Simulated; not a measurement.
A set of 12 reactions (substitution), with CCSD(T)/CBS values in kJ/mol:

| reaction | ΔE |
| --- | --- |
| `CC[Si](N)(O)Br` + `OCF` → `CCOCF` + `N[SiH](O)Br` | 72.8 |
| `C=CN(CC)C(C)(C)C` + `CC(C)CO` → `CC(C)COC(C)(C)C` + `C=CNCC` | -3.1 |
| `N[SiH2]CO` + H₂Se → `N[SiH2]C[SeH]` + H₂O | -73.6 |
| `CNC(C)F` + `COB(N)O` → `COB(N)OC` + `CC(N)F` | 27.5 |
| `OCCOCCO` + `[SH][GeH3]` → `OC[S][GeH3]` + `COCCO` | 17.4 |
| `CNCSC` + `O[SiH](O)Br` → `CO[SiH](O)Br` + `CNCS` | 57.5 |
| `[CH3][GeH]([CH3])[CH3]` + `[SH][GeH]` → `C[S][GeH]` + `[CH3][GeH2][CH3]` | 30.7 |
| `OCCOCCO` + `N[SiH3]` → `OCCN[SiH3]` + `OCCO` | -3.2 |
| `N=C=CO` + H–F → `N=C=CF` + H₂O | 15.5 |
| `C[BH][Al]([CH3])[F]` + CH₃NH₂ → `CNC` + `C[BH][AlH][F]` | 74.5 |
| `FC(F)(F)C1=CC(C(F)(F)F)=[O+][Sn-]([Cl])[O]1` + `OB(O)Cl` → `O[B-]1(Cl)OC(C(F)(F)F)=CC(C(F)(F)F)=[O+]1` + `[OH][Sn][Cl]` | 111.3 |
| `CSCS[SiH3]` + H₂S → `[SiH3]SCS` + CH₃SH | 17.8 |

Gas-phase electronic energies from the program, PBE0-D4/def2-TZVP geometries. CCSD(T)/CBS is the MP2 limit (def2-TZVPP, def2-QZVPP) plus CCSD(T) − MP2 in def2-TZVPP, frozen cores. This one scheme is used for every species. Functionals use def2-TZVPP. B3LYP here is the variant with VWN-RPA as its local correlation; programs differ in this. Elements past krypton have def2 core potentials. For Br, Ge, Se, Sn outer-core shells are correlated without core-valence functions, which leaves a few kJ/mol of doubt a bond. Scalar relativity is left out up to krypton. One conformer a species, not always the lowest.

Task: Give the mean, mean absolute and largest difference (level minus CCSD(T)/CBS, kJ/mol) for: PBE-D4, r2SCAN-D4, PBE0-D4, B3LYP-D4, B2PLYP, PBE, r2SCAN, PBE0, B3LYP, HF/def2-TZVPP, MP2/def2-TZVPP, MP2/def2-QZVPP, SCS-MP2/def2-QZVPP, CCSD/CBS(def2). (Best estimate.)

Result: the program gave:
| level | mean | mean absolute | largest |
| --- | --- | --- | --- |
| PBE-D4 | -1.7 | 4.4 | 13.5 |
| r2SCAN-D4 | -0.9 | 3.8 | 12.4 |
| PBE0-D4 | -0.6 | 2.6 | 9.9 |
| B3LYP-D4 | -1.4 | 4.5 | 12.9 |
| B2PLYP | -1.7 | 4.2 | 11.9 |
| PBE | -3.0 | 6.3 | 18.5 |
| r2SCAN | -1.4 | 4.4 | 13.5 |
| PBE0 | -1.8 | 4.3 | 14.4 |
| B3LYP | -3.3 | 7.7 | -22.4 |
| HF/def2-TZVPP | -3.8 | 14.4 | -34.6 |
| MP2/def2-TZVPP | 1.4 | 3.5 | 8.3 |
| MP2/def2-QZVPP | 1.4 | 3.8 | -9.4 |
| SCS-MP2/def2-QZVPP | -0.5 | 1.3 | -3.0 |
| CCSD/CBS(def2) | -0.2 | 2.0 | -4.9 |

The largest T1 diagnostic in the set is 0.017, for `[OH][Sn][Cl]` (customary mark 0.02).

CCSD(T)/CBS is a level of theory with its own doubt, and the functionals carry their triple-zeta basis error, so these figures describe this set and don't rank the functionals.

Wall times of runs on species here (2 to 27 atoms): PBE-D4/def2-TZVPP single point (46 runs), 0.2 to 13 s each on 2 to 11 threads, plus one NVIDIA H100 GPU for 7 of the runs; B3LYP-D4/def2-TZVPP single point (46 runs), 0.25 to 26 s each on 2 to 11 threads, plus one NVIDIA H100 GPU for 7 of the runs; MP2/def2-QZVPP single point (36 runs), 4.3 to 45 s each on 2 to 11 threads, plus one NVIDIA H100 GPU for 9 of the runs; PBE0-D4/def2-TZVP vibrational analysis (32 runs), 0.8 s to 4.2 min each on 2 to 11 threads, plus one NVIDIA H100 GPU for one of the runs. They ran on various AMD EPYC, Arm Neoverse and Intel Xeon processors (where recorded). Some hosts and some GPUs were shared, and the program was a development build.
